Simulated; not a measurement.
The same path of Cl2FHSi (5 atoms, charge 0, multiplicity 1) was run 3 times with different band settings. Lost on the way: Si1–H2, Si1–Cl3. Made: H2–Cl3.

The calculation used RKS PBE0-D4/cc-pVDZ.

Relaxed end points:

```xyz
5
Properties=species:S:1:pos:R:3
Si 0.187 0.033 0.261
H -0.081 -0.002 1.715
Cl 2.203 0.037 -0.107
Cl -0.688 1.672 -0.603
F -0.447 -1.300 -0.435
```

```xyz
5
Properties=species:S:1:pos:R:3
Si -1.074 0.205 0.073
H 1.768 -0.492 1.995
Cl 1.848 0.261 0.945
Cl -0.592 1.649 -1.402
F -0.774 -1.182 -0.778
```

Common settings: movable images 7; start path through a guess of the saddle point; force threshold 0.05 eV/Å; iteration limit 60; end points relaxed.

| run | climbing image | spring | optimiser |
| --- | --- | --- | --- |
| 1 | yes | 5.0 eV/Å² | quadratic models (default) |
| 2 | from the first iteration | 5.0 eV/Å² | fire |
| 3 | yes | 2.0 to 10.0 eV/Å², energy-weighted | quadratic models (default) |

Q: What does each run give, and how far can it be trusted?

A: Run 1: converged after 11 iterations, highest image 2.859 eV above the first end. Neighbouring images differ by up to 1.4 eV, so the band resolves the path poorly. A vibrational analysis at the climbing image gives one clearly imaginary mode, 953i cm⁻¹: a first-order saddle point.
Run 2: converged after 44 iterations, highest image 2.860 eV above the first end. Another band between the same ends (7 images) ends at a top of the same energy, where a vibrational analysis finds 1 clearly imaginary mode.
Run 3: converged after 11 iterations, highest image 2.859 eV above the first end. Neighbouring images differ by up to 1.9 eV, so the band resolves the path poorly. Another band between the same ends (7 images) ends at a top of the same energy, where a vibrational analysis finds 1 clearly imaginary mode.
The orbitals stay closed-shell, which can raise the energy where a bond breaks towards radicals; this wasn't checked here.

Wall times: PBE0-D4/cc-pVDZ relaxation (2 runs, 5 atoms), 19 to 82 s each; PBE0-D4/cc-pVDZ vibrational analysis, 63 s; PBE0-D4/cc-pVDZ path search (3 runs, 5 atoms), 3.9 to 15 min each. They ran on one thread of Arm Neoverse V1. Launch command: `dft run input.yaml --threads 1 --pin off --max-ram 2048MiB --backend cpu --events-out ev --progress --plain --runs-dir out`. The times give a sense of scale, and aren't a controlled comparison. The hosts were shared with other jobs. The program was a development build.
